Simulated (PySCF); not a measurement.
# Ionisation energy of At⁺ by level of theory

At⁺ [Xe] 4f14 5d10 6s2 6p4 (3P) → At²⁺ [Xe] 4f14 5d10 6s2 6p3 (4S), as a difference of total energies. Calculation: PySCF 2.14, in x2c-TZVPPall with one added diffuse shell each of s, p, d, f type (12s8p7d4f, 99 functions); scalar relativity by spin-free X2C-1e. Correlated levels: valence: [Xe] 4f14 5d10 frozen. The calculations carry no spin-orbit coupling.

```json
{"method": "UHF", "ionisation energy (eV)": "16.668", "difference from reference (eV)": "-1.212"}
{"method": "MP2 (valence)", "ionisation energy (eV)": "17.279", "difference from reference (eV)": "-0.601"}
{"method": "SCS-MP2 (valence)", "ionisation energy (eV)": "17.339", "difference from reference (eV)": "-0.541"}
{"method": "CCSD (valence)", "ionisation energy (eV)": "17.406", "difference from reference (eV)": "-0.474"}
{"method": "CCSD(T) (valence)", "ionisation energy (eV)": "17.429", "difference from reference (eV)": "-0.451"}
```

Reference: 17.88 ± 0.02 eV (semi-empirical (NIST evaluation); NIST Atomic Spectra Database, ionization energies).

Spin-orbit coupling is strong in these open shells (close to jj coupling). The scalar numbers leave it out and a first-order estimate fails, so it can dominate the gap to the real levels.

Errors of the correlated levels include the incompleteness of this basis and the frozen core.
